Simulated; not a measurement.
B2H6Si2 (`[SiH3]B1B[SiH2]1`). Charge 0, multiplicity 1.

Cartesian coordinates in Å:
```
Si -1.5209 0.9705 0.3313
B 0.3888 0.5262 0.0938
B 1.8781 0.4987 -0.0153
Si 0.7497 -1.3034 -0.3543
H -1.7629 1.4958 1.7026
H -1.9344 2.0128 -0.6474
H -2.3978 -0.2164 0.1341
H 3.0366 0.3112 -0.1394
H -0.4201 -2.2093 -0.4808
H 1.9830 -2.0861 -0.6245
```

(1) List the harmonic frequencies (cm⁻¹, unscaled) at PBE0-D4/def2-TZVP. (An estimate is asked.)

(2) Is this a minimum?

(3) Give the ideal-gas thermochemistry at 298.15 K and 1 bar (rigid rotor, harmonic oscillator; point group Cs, symmetry number 1).

(4) Rotational constants (cm⁻¹)?

Answers

(1) Computed: 72, 122, 132, 264, 300, 487, 510, 513, 595, 598, 702, 756, 781, 901, 940, 944, 956, 1392, 2210, 2214, 2217, 2221, 2236, 2783.

(2) Yes, all 24 modes are real.

(3) Zero-point energy 148.6 kJ/mol; H(298) − E = 170.4 kJ/mol; entropy 346.6 J/(mol·K), of which translation 164.1, rotation 110.2, vibration 72.3; G(298) − E = 67.1 kJ/mol. Modes under 100 cm⁻¹ are hindered rotations or soft bends, so the harmonic entropy is rough.

(4) 0.3044, 0.08407, 0.06742.

Wall-clock times of runs on this molecule (10 atoms): PBE0-D4/def2-TZVP relaxation, 61 s; PBE0-D4/def2-TZVP vibrational analysis, 4.7 min. They ran on 2 threads of Arm Neoverse N1. The hosts were shared, so the times are rough. The program was a development build.
